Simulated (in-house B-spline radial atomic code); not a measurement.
Successive ionisation energies of plutonium; each step leads to the configuration of the next row (after the last: bare). Dirac energy differences include first-order Breit, QED and recoil terms. NIST's values go from ground level to ground level; the uncertainty of those that are theory runs from under 0.1 % in few-electron ions to several per cent in heavy many-electron ones. Computed with a B-spline radial code for spherical atoms: Dirac-Hartree-Fock, average of the configuration, finite nuclei.

```csv
ion,configuration,ionisation energy (eV),tabulated value (eV),computed minus tabulated (eV),highest orbital,largest mean radius (bohr)
Pu72+,[Ar] 3d4,8997.4,9130,-133,3d5/2,0.14379
Pu73+,[Ar] 3d3,9184.5,9310,-126,3d5/2,0.14315
Pu74+,[Ar] 3d2,9373.2,9520,-147,3d5/2,0.14251
Pu75+,[Ar] 3d1,9563.5,9700,-137,3d5/2,0.14188
Pu76+,[Ne] 3s2 3p6,10607.4,10230,377,3p3/2,0.14125
Pu77+,[Ne] 3s2 3p5,10778.8,10390,389,3p3/2,0.14063
Pu78+,[Ne] 3s2 3p4,10951.3,10570,381,3p3/2,0.14007
Pu79+,[Ne] 3s2 3p3,11124.7,10730,395,3p3/2,0.1395
Pu80+,[Ne] 3s2 3p2,11299.3,12060,-761,3p3/2,0.13894
Pu81+,[Ne] 3s2 3p1,11474.8,12260,-785,3p3/2,0.13838
Pu82+,[Ne] 3s2,12656.5,12660,-4,3s1/2,0.13239
Pu83+,[Ne] 3s1,12841.6,12840,2,3s1/2,0.13193
Pu84+,[He] 2s2 2p6,27933.9,26480,1454,2p3/2,0.053915
Pu85+,[He] 2s2 2p5,28409.7,26920,1490,2p3/2,0.053723
Pu86+,[He] 2s2 2p4,28889.3,27400,1489,2p3/2,0.053532
Pu87+,[He] 2s2 2p3,29372.8,27840,1533,2p3/2,0.053342
Pu88+,[He] 2s2 2p2,29860.2,32800,-2940,2p3/2,0.053152
Pu89+,[He] 2s2 2p1,30351.4,33400,-3049,2p3/2,0.052963
Pu90+,[He] 2s2,34145.6,34100,46,2s1/2,0.052774
Pu91+,[He] 2s1,34623.6,34625.8,-2,2s1/2,0.052578
Pu92+,1s2,136294.5,136305.1,-11,1s1/2,0.013159
Pu93+,1s1,138638.6,138640.2,-2,1s1/2,0.013089
```

(1) Where is the largest jump?

Where a p, d or f electron is removed, the computed value is a mean over both j, so part of the spin-orbit splitting enters the gap to the tabulated one, beside averaging over terms, missing correlation and the tabulated value's own uncertainty.

Results:

(1) From Pu91+ to Pu92+, by a factor of 3.94 (34624 to 136290 eV); the highest orbital goes from 2s1/2 to 1s1/2.

Timing: 22 timed runs behind this needed 0.1 to 0.7 s of wall time each (median 0.38 s), on one thread (processor not recorded).
